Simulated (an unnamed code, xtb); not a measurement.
Pulling on the O5–H6 bond in H5InO (SMILES O.[InH3]) (multiplicity 1 held, fragments rigid). Energies count from the point at 0.965 Å.
Geometry at that point (charge 0, multiplicity 1):
```xyz
7

In    -0.3610     0.1731    -0.0544
H     -0.8208     0.5118     1.5789
H      0.3686     1.4174    -1.0291
H     -0.9457    -1.2646    -0.8430
O      1.8359    -0.8736     0.3755
H      2.5385    -0.3857    -0.0707
H      1.8590    -1.7723     0.0255
```

```json
[
 {"level": "GFN2-xTB", "energy at R = 3.087 Å (kcal/mol)": "122.08", "cost": "-"},
 {"level": "R-HF/def2-SVP", "energy at R = 3.087 Å (kcal/mol)": "223.39", "cost": "-"},
 {"level": "U-HF/def2-SVP", "energy at R = 3.087 Å (kcal/mol)": "91.17", "cost": "-"},
 {"level": "R-SCS-MP2/def2-SVP", "energy at R = 3.087 Å (kcal/mol)": "134.72", "cost": "-"},
 {"level": "U-SCS-MP2/def2-SVP", "energy at R = 3.087 Å (kcal/mol)": "123.43", "cost": "-"},
 {"level": "R-CCSD/def2-SVP", "energy at R = 3.087 Å (kcal/mol)": "135.07", "cost": "-"},
 {"level": "U-CCSD/def2-SVP", "energy at R = 3.087 Å (kcal/mol)": "120.70", "cost": "-"},
 {"level": "U-CCSD(T)/def2-SVP", "energy at R = 3.087 Å (kcal/mol)": "121.40", "cost": "-"},
 {"level": "R-CCSDT/def2-SVP", "energy at R = 3.087 Å (kcal/mol)": "121.76", "cost": "-"},
 {"level": "R-CCSDT(Q)/def2-SVP", "energy at R = 3.087 Å (kcal/mol)": "120.38", "cost": "-"},
 {"level": "CASSCF(4,3)/def2-SVP", "energy at R = 3.087 Å (kcal/mol)": "106.58", "cost": "-"},
 {"level": "FIC-NEVPT4(SD) on CASSCF(4,3)/def2-SVP", "energy at R = 3.087 Å (kcal/mol)": "121.28", "cost": "×1"},
 {"level": "FIC-MRCISD on CASSCF(4,3)/def2-SVP", "energy at R = 3.087 Å (kcal/mol)": "119.41", "cost": "-"},
 {"level": "FIC-MRCISD+Q on CASSCF(4,3)/def2-SVP", "energy at R = 3.087 Å (kcal/mol)": "120.69", "cost": "×1"}
]
```

The rows run from 91.17 (U-HF/def2-SVP) to 223.39 kcal/mol (R-HF/def2-SVP). In def2-SVP the value moves U-HF 91.17, U-CCSD 120.70, U-CCSD(T) 121.40, a shift of 30.24 from U-HF to U-CCSD(T). At this long bond R-CCSD ends too high (135.07, against 120.38 for R-CCSDT(Q) and 120.69 for FIC-MRCISD+Q), which is a failure of CCSD on a closed-shell reference and not the bond's true energy.

Restricted levels (R-, RO-) in cc, def2 and unpolarised 6-31G sets keep to the state of the molecule at rest. U- levels take the lowest unrestricted solution at each point, which mixes spins at long bonds. Active spaces are followed from a long bond inwards. Curves can end on different states.

Cores are frozen in the correlated methods. Filled d and f shells under p-block atoms count as core.

Doubts at one or more of the structures used: a restricted determinant that unrestricted orbitals would lower (R-HF/def2-SVP, R-SCS-MP2/def2-SVP, R-CCSD/def2-SVP, R-CCSDT/def2-SVP, R-CCSDT(Q)/def2-SVP); a spin-contaminated determinant (U-HF/def2-SVP, U-SCS-MP2/def2-SVP, U-CCSD/def2-SVP, U-CCSD(T)/def2-SVP); other coupled-cluster roots lie near (R-CCSD/def2-SVP, R-CCSDT/def2-SVP, R-CCSDT(Q)/def2-SVP); T1 above 0.05 (R-CCSD/def2-SVP, R-CCSDT/def2-SVP, R-CCSDT(Q)/def2-SVP); active orbitals that take no part (CASSCF(4,3)/def2-SVP, FIC-NEVPT4(SD) on CASSCF(4,3)/def2-SVP, FIC-MRCISD on CASSCF(4,3)/def2-SVP, FIC-MRCISD+Q on CASSCF(4,3)/def2-SVP).

Run with the unnamed code (Gaussian basis) for Hartree–Fock, density functionals and correlated methods; xtb for the GFN methods.  In def2 rows elements past Kr take small-core potentials, without spin–orbit coupling. The GFN methods have no spin term and hold the electronic entropy of 300 K.

Costs are rough ratios of core time to SC-NEVPT2 on CASSCF(4,3)/def2-SVP (about 3 s over the structures, on one shared machine); a dash marks a level with no comparable run of its own.

The unnamed code is an electronic-structure program.
